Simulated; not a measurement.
Species: Pr3+. Configuration: [Xe] 4f1 5d1 (not the ground configuration).

Calculated with a radial shooting solver on a logarithmic mesh with Libxc functionals: scalar-relativistic Kohn-Sham, LDA (Slater exchange, Perdew-Wang correlation), spin-unpolarised, spherical densities, point nucleus.

Energy parts (Ry):
part                       energy
total                 -18457.7472
kinetic                19600.5397
electron-nucleus      -44640.2393
Hartree                 6997.1505
exchange-correlation    -415.1980

Orbitals (lengths in bohr, moments of r in powers of bohr; <r^-3> diverges for s and p1/2; r(max) is where P^2 peaks):
| orbital | occ. | eigenvalue (Ry) | <r^-3> | r(max) |
|---|---|---|---|---|
| 1s | 2 | -3073.198 | - | 0.01543 |
| 2s | 2 | -496.9036 | - | 0.08733 |
| 2p | 6 | -445.1131 | 8473 | 0.07029 |
| 3s | 2 | -109.5714 | - | 0.2494 |
| 3p | 6 | -93.16835 | 1709 | 0.2441 |
| 3d | 10 | -70.07331 | 233.9 | 0.2005 |
| 4s | 2 | -24.05823 | - | 0.5779 |
| 4p | 6 | -18.66531 | 377.0 | 0.6028 |
| 4d | 10 | -10.93956 | 42.87 | 0.6320 |
| 5s | 2 | -5.11480 | - | 1.313 |
| 5p | 6 | -3.69341 | 61.55 | 1.466 |
| 4f | 1 | -2.70945 | 5.478 | 0.6608 |
| 5d | 1 | -1.90322 | 4.483 | 1.893 |

The highest occupied level is 5d at -25.895 eV. Summed over all electrons, <r^2> = 40.62 bohr^2, which gives a Langevin (diamagnetic) susceptibility term of -32.2 x 10^-6 cm^3/mol. The density falls to 0.001 e/bohr^3 at r = 3.60 bohr.

Run time: the run behind this took 0.18 s of wall time on one thread (processor not recorded).
